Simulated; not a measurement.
Ac3+, 86 electrons, occupied as [Rn]. Calculated with a radial shooting solver on a logarithmic mesh with Libxc functionals: scalar-relativistic Kohn-Sham, PBE, spin-unpolarised, spherical densities, finite nucleus; Fermi nuclear charge, rms radius 5.6697 fm.

Unscreened Slater integrals over Kohn-Sham orbitals (cm^-1). Empty in this configuration: 5f.

integral    value
F0(6p,6p)  102720
F2(6p,6p)   56523
F0(6p,6s)  111440
G1(6p,6s)   70372
F0(6p,5d)  124770
F2(6p,5d)   42164
G1(6p,5d)   13230
G3(6p,5d)   12426
F0(6p,5p)  127690
F2(6p,5p)   35663
G0(6p,5p)  6162.6
G2(6p,5p)  8489.8
F0(6p,5f)  108190
F2(6p,5f)   52464
G2(6p,5f)   41259
G4(6p,5f)   29454
F0(6s,6s)  124140
F0(6s,5d)  145890
G2(6s,5d)   26363
F0(6s,5p)  150440
G1(6s,5p)   13010
F0(6s,5f)  120630
G3(6s,5f)   42566
F0(5d,5d)  205630
F2(5d,5d)  109080
F4(5d,5d)   74081
F0(5d,5p)  222290
F2(5d,5p)  115830
G1(5d,5p)  143850
G3(5d,5p)   90579
F0(5d,5f)  145680
F2(5d,5f)   63110
F4(5d,5f)   38914
G1(5d,5f)   70200
G3(5d,5f)   42874
G5(5d,5f)   30386
F0(5p,5p)  244900
F2(5p,5p)  132380
F0(5p,5f)  151070
F2(5p,5f)   57424
G2(5p,5f)   40761
G4(5p,5f)   27604
F0(5f,5f)  118260
F2(5f,5f)   57692
F4(5f,5f)   37017
F6(5f,5f)   26913

Run time: the run behind this took 0.19 s of wall time on one thread (processor not recorded).
